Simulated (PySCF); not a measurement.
Compound: C4H12GeOSi.
Z-matrix (Å and degrees, PBE0-D3(BJ)/def2-SVP geometry), rows numbered from 1:
```
Ge
O   1  1.7640
Si  2  1.6531  1  152.96
C   3  1.8756  2  111.53  1     1.16
C   4  1.5526  3  119.42  2   -52.80
C   5  1.5399  4   89.04  3   138.72
C   6  1.5399  5   89.21  4   -15.92
H   1  1.5415  2  109.54  3    -3.35
H   1  1.5381  2  107.38  3   116.80
H   1  1.5378  2  107.23  3  -123.47
H   3  1.4972  2  108.62  1   122.09
H   3  1.4973  2  108.66  1  -119.88
H   4  1.1043  3  108.46  2  -179.88
H   5  1.1003  4  117.08  3  -100.31
H   5  1.1022  4  112.46  3    25.28
H   6  1.1009  5  111.64  4    97.12
H   6  1.1010  5  117.60  4  -136.94
H   7  1.1003  4  117.10  3   100.10
H   7  1.1021  4  112.39  3   -25.49
```

All values: PBE0/pcSseg-1 and CAM-B3LYP/def2-SVPD (PySCF, non-relativistic), on one gas-phase PBE0-D3(BJ)/def2-SVP geometry that isn't relaxed in the solvent. The solvent is an IEF-PCM continuum (Bondi radii, 1.10 Å for H, scaled by 1.2). Only the electrostatic response of the medium enters. Spin–orbit coupling is left out although an atom past zinc is present.

Gas phase at PBE0/pcSseg-1: HOMO -7.61 eV, LUMO 0.15 eV, dipole 1.51 D.

Question: What does the continuum do to the energy, the frontier levels and the dipole at PBE0/pcSseg-1 in dimethylsulfoxide and water?

Answer: 
```
          solvent      ε  E(solvent) − E(gas) (kcal/mol)  polarisation term (kcal/mol)  distortion of the solute (kcal/mol)  HOMO (eV)  LUMO (eV)  dipole (D)
dimethylsulfoxide  46.83                           -1.71                         -1.96                                 0.25      -7.52       0.26        2.01
            water  78.36                           -1.74                         -1.99                                 0.25      -7.52       0.26        2.01
```

Polarisation term: ½ Σ q·V over the induced surface charges. Distortion: the rise of the solute's own energy as its density leaves the gas-phase optimum. From dimethylsulfoxide to water the lowering changes by a factor 1.02, Onsager's factor (ε − 1)/(2ε + 1) by 1.01 and ε itself by 1.7.

Question: Which radius a makes the point-dipole formula ΔE = −[(ε − 1)/(2ε + 1)]·μ²/a³ give the value in water, with the gas-phase dipole?

Answer: μ = 0.596 au and |ΔE| = 0.00277 Eh give a = 2.10 Å; the farthest nucleus lies 3.92 Å from the centroid of the nuclei, so such a sphere wouldn't even hold the nuclei. The formula assumes a rigid point dipole at the centre of a sphere.

Question: Which IAO charges (PBE0/pcSseg-1) respond most in dimethylsulfoxide (means over atoms taken as equivalent)?

Answer: 
| atoms | environment | gas (e) | solvent (e) | change |
| --- | --- | --- | --- | --- |
| O2 | oxygen bonded to Ge and Si | -0.852 | -0.861 | -0.009 |
| H11/H12 | Si–H hydrogen | -0.153 | -0.160 | -0.007 |
| H13 | methine hydrogen | +0.141 | +0.147 | +0.006 |
| H15/H19 | methylene hydrogen | +0.122 | +0.125 | +0.003 |
| H8/H9/H10 | Ge–H hydrogen | -0.101 | -0.097 | +0.004 |
| C6 | four-membered-ring carbon | -0.255 | -0.258 | -0.003 |

Question: Which Mayer bond orders change most in dimethylsulfoxide?

Answer: 
```json
{"bond": "Ge1–O2", "length (Å)": "1.764", "gas": "0.739", "solvent": "0.719", "change": "-0.020"}
{"bond": "Si3–C4", "length (Å)": "1.876", "gas": "0.870", "solvent": "0.882", "change": "+0.012"}
{"bond": "O2–Si3", "length (Å)": "1.653", "gas": "0.944", "solvent": "0.950", "change": "+0.006"}
{"bond": "Ge1–H8", "length (Å)": "1.541", "gas": "0.925", "solvent": "0.930", "change": "+0.005"}
{"bond": "Si3–H11", "length (Å)": "1.497", "gas": "0.915", "solvent": "0.910", "change": "-0.005"}
{"bond": "Si3–H12", "length (Å)": "1.497", "gas": "0.915", "solvent": "0.910", "change": "-0.005"}
{"bond": "C4–H13", "length (Å)": "1.104", "gas": "0.929", "solvent": "0.925", "change": "-0.004"}
{"bond": "C5–H15", "length (Å)": "1.102", "gas": "0.938", "solvent": "0.935", "change": "-0.003"}
```

Question: How do the nuclear quadrupole coupling constants eQVzz/h respond in dimethylsulfoxide?

Answer: 
| nucleus | Q (barn) | gas (MHz) | solvent (MHz) | η gas | η solvent |
| --- | --- | --- | --- | --- | --- |
| 73Ge at Ge1 | -0.196 | -76.33 | -80.29 | 0.07 | 0.03 |
| 17O at O2 | -0.0256 | -8.31 | -8.21 | 0.16 | 0.15 |

Gas phase at CAM-B3LYP/def2-SVPD: HOMO -8.93 eV, LUMO 0.79 eV, dipole 1.48 D.

Question: What does the continuum do to the energy, the frontier levels and the dipole at CAM-B3LYP/def2-SVPD in dimethylsulfoxide?

Answer: 
```tsv
solvent	ε	E(solvent) − E(gas) (kcal/mol)	polarisation term (kcal/mol)	distortion of the solute (kcal/mol)	HOMO (eV)	LUMO (eV)	dipole (D)
dimethylsulfoxide	46.83	-1.65	-1.93	0.28	-8.83	0.94	2.01
```

The atom shares or the degeneracy of the LUMO differ from the gas phase in dimethylsulfoxide, so that column needn't follow one orbital.

Question: How does the static polarisability (CAM-B3LYP/def2-SVPD, frozen core, with the continuum's full static response) change?

Answer: 
```
           medium  isotropic (au)  principal values (au)  ⟨r²⟩ of the electrons (bohr²)
              gas           103.4     95.9, 104.4, 109.8                         1710.2
dimethylsulfoxide           140.0    136.8, 137.5, 145.7                         1710.1
```

The isotropic value in dimethylsulfoxide is 1.35 times the gas-phase one; no cavity-field correction is applied. ⟨r²⟩ is taken about the centre of nuclear charge.

Time: 65 s; peak memory 1.3 GiB. Hardware: one thread, Arm Neoverse N1 (aarch64), no GPU, shared host. This is the whole shielding run at PBE0/pcSseg-1 in water, SCF included.
